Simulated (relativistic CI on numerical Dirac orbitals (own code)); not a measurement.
# Sg3+ (6d3) in a crystal field

Calculated by Dirac-Coulomb-Breit CI, orbitals from a KLI potential per configuration, a model potential for QED, valence Slater integrals scaled by 0.7, one configuration in a parametric crystal field (own radial code).

Field parameters in Wybourne normalisation: D3d B²₀ = −7Dσ, B⁴₀ = −14Dq − 21Dτ, B⁴₃ = −14√(10/7) Dq. The field is a parameter set, without covalency.

S is read from ⟨S²⟩ = S(S + 1).

Powder χT (cm³ K mol⁻¹) by Van Vleck's formula, with temperature-independent terms:

```
                                        Field    2 K    5 K   10 K   20 K   50 K  100 K  200 K  300 K
D3d, 10Dq = 44000, Dσ = -1200, Dτ = -370 cm⁻¹   0.33  0.333  0.338  0.348  0.378  0.428  0.527  0.614
 D3d, 10Dq = 44000, Dσ = -980, Dτ = -370 cm⁻¹  0.367  0.371  0.377  0.389  0.425  0.485  0.599  0.688
 D3d, 10Dq = 44000, Dσ = -760, Dτ = -370 cm⁻¹  0.401  0.406  0.413  0.428  0.474  0.549  0.679  0.763
 D3d, 10Dq = 44000, Dσ = -550, Dτ = -370 cm⁻¹  0.432  0.438  0.448  0.468  0.527  0.624  0.761  0.832
 D3d, 10Dq = 44000, Dσ = -330, Dτ = -370 cm⁻¹  0.462  0.471  0.486  0.516  0.606  0.729  0.848  0.896
 D3d, 10Dq = 44000, Dσ = -110, Dτ = -370 cm⁻¹  0.494  0.513  0.543  0.605  0.756  0.864  0.923  0.946
  D3d, 10Dq = 44000, Dσ = 110, Dτ = -370 cm⁻¹   0.79  0.913  0.945  0.952  0.955  0.958  0.967  0.976
  D3d, 10Dq = 44000, Dσ = 330, Dτ = -370 cm⁻¹  0.589  0.605  0.633  0.689  0.826  0.922  0.967  0.983
```

(1) For D3d, 10Dq = 44000, Dσ = 110, Dτ = -370 cm⁻¹: what effective moment follows at 300 K?

## Answers

(1) μ_eff = √(8χT) = 2.79 μB. The ground level has S = 1.40; the spin-only moment for S = 3/2 is 3.88 μB. The difference comes from the orbital moment, spin-orbit mixing of terms and temperature-independent paramagnetism, all larger in this ionic model than in covalent complexes.
